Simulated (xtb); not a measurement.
C₆H₅, charge +3, singlet, geometry from GFN2-xTB of the parent state (a state made from the parent by changing its charge); GFN1-xTB run with xtb.

The xtb input:
```
$ xtb mol.xyz --gfn 1 --chrg 3 --uhf 0 --json

# file mol.xyz
11

C     -1.20625571     0.30686346     0.01768822
C     -0.47037511     1.40125300     0.00954867
C      0.89466640     1.01448359    -0.01054969
C      1.25177523    -0.31844333    -0.01835571
C      0.30117292    -1.31869719    -0.00698579
C     -1.08274824    -1.00614870     0.01322593
H     -0.76997613     2.43505510     0.01592288
H      1.62193312     1.81476787    -0.01917587
H      2.30089124    -0.58533149    -0.03373968
H      0.55764352    -2.36923774    -0.01278488
H     -1.83990468    -1.77111870     0.02234774
```

Output, abridged:

```
   ID    Z sym.   atoms
    1    6 C      1-6
    2    1 H      7-11

           -------------------------------------------------
          |                Calculation Setup                |
           -------------------------------------------------

           -------------------------------------------------
          |                 G F N 1 - x T B                 |
           -------------------------------------------------

          ...................................................
          :                      SETUP                      :
          :.................................................:
          :  # basis functions                  34          :
          :  # atomic orbitals                  34          :
          :  # shells                           22          :
          :  # electrons                        26          :
          :  # halogen bonds                     0          :
          :  max. iterations                   250          :
          :  Hamiltonian                  GFN1-xTB          :
          :  restarted?                      false          :
          :  GBSA solvation                  false          :
          :  PC potential                    false          :
          :  electronic temp.          300.0000000     K    :
          :  accuracy                    1.0000000          :
          :  -> integral cutoff          0.2500000E+02      :
          :  -> integral neglect         0.1000000E-07      :
          :  -> SCF convergence          0.1000000E-05 Eh   :
          :  -> wf. convergence          0.2000000E-04 e    :
          :  Broyden damping             0.4000000          :
          :  net charge                          3          :
          :  unpaired electrons                  0          :
          ...................................................

 iter      E             dE          RMSdq      gap      omega  full diag
   1    -13.2153399 -0.132153E+02  0.772E+00    0.17       0.0  T
   2    -13.1233964  0.919435E-01  0.538E+00    0.23       1.0  T
   3    -13.1356792 -0.122828E-01  0.446E+00    0.30       1.0  T
   4    -13.2029759 -0.672967E-01  0.211E+00    0.12       1.0  T
   5    -13.2386093 -0.356334E-01  0.155E+00    0.20       1.0  T
   6    -13.2592718 -0.206625E-01  0.367E-01    0.07       1.0  T
   7    -13.2600525 -0.780737E-03  0.273E-01    0.07       1.0  T
   8    -13.2451163  0.149362E-01  0.116E+00    0.01       1.0  T
[...]
         :: total energy             -12.952740529577 Eh    ::
[...]

  Mulliken/CM5 charges         n(s)   n(p)   n(d)
     1C     0.36588  0.35871   1.185  2.449  0.000
     2C     0.25225  0.19888   1.149  2.599  0.000
     3C     0.24260  0.18680   1.173  2.585  0.000
     4C     0.13845  0.08280   1.111  2.751  0.000
     5C     0.24260  0.18680   1.173  2.585  0.000
     6C     0.25225  0.19888   1.149  2.599  0.000
     7H     0.32168  0.37787   0.678  0.000  0.000
     8H     0.29096  0.34718   0.709  0.000  0.000
     9H     0.28069  0.33703   0.719  0.000  0.000
    10H     0.29096  0.34718   0.709  0.000  0.000
    11H     0.32168  0.37787   0.678  0.000  0.000

Wiberg/Mayer (AO) data.
largest (>0.10) Wiberg bond orders for each atom

 ---------------------------------------------------------------------------
     #   Z sym  total        # sym  WBO       # sym  WBO       # sym  WBO
 ---------------------------------------------------------------------------
     1   6 C    3.552 --     6 C    1.565     2 C    1.565     5 C    0.122
                             3 C    0.122
     2   6 C    3.506 --     1 C    1.565     3 C    0.963     7 H    0.834
                             6 C    0.106
     3   6 C    3.419 --     4 C    1.324     2 C    0.963     8 H    0.853
                             5 C    0.124     1 C    0.122
     4   6 C    3.582 --     3 C    1.324     5 C    1.324     9 H    0.861
     5   6 C    3.419 --     4 C    1.324     6 C    0.963    10 H    0.853
                             3 C    0.124     1 C    0.122
     6   6 C    3.506 --     1 C    1.565     5 C    0.963    11 H    0.834
                             2 C    0.106
     7   1 H    0.884 --     2 C    0.834
     8   1 H    0.894 --     3 C    0.853
     9   1 H    0.915 --     4 C    0.861
    10   1 H    0.894 --     5 C    0.853
    11   1 H    0.884 --     6 C    0.834
 ---------------------------------------------------------------------------

Topologies differ in total number of bonds
Writing topology from bond orders to xtbtopo.mol

 dipole moment from electron density (au)
     X       Y       Z
  -0.1515   0.0385   0.0022  total (Debye):    0.397

           -------------------------------------------------
          | TOTAL ENERGY              -12.952740529577 Eh   |
          | GRADIENT NORM               0.098062209845 Eh/α |
          | HOMO-LUMO GAP               0.053683924119 eV   |
           -------------------------------------------------

normal termination of xtb
```
